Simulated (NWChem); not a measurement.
```json
[
 {"": "A", "SMILES": "C[C@@H](F)[SiH](F)F", "formula": "C2H5F3Si", "geometry optimised at": "PBE0/def2-SVP"},
 {"": "B", "SMILES": "Cl[Si@](F)(C)C#C", "formula": "C3H4ClFSi", "geometry optimised at": "B3LYP/6-31G* (spherical d)"},
 {"": "C", "SMILES": "FC1=CC[Si@@H]1Cl", "formula": "C3H4ClFSi", "geometry optimised at": "B3LYP/6-31G* (spherical d)"},
 {"": "D", "SMILES": "N[SiH](N)C(F)F", "formula": "CH6F2N2Si", "geometry optimised at": "B3LYP/6-31G* (spherical d)"}
]
```

Q: Rank by dipole moment, lowest first, as NWChem gives it at PBE/def2-TZVP. Flexible species stand in one conformer each, which need not be the lowest.

A: D (1.69 D), C (2.03 D), B (2.38 D), A (2.94 D)
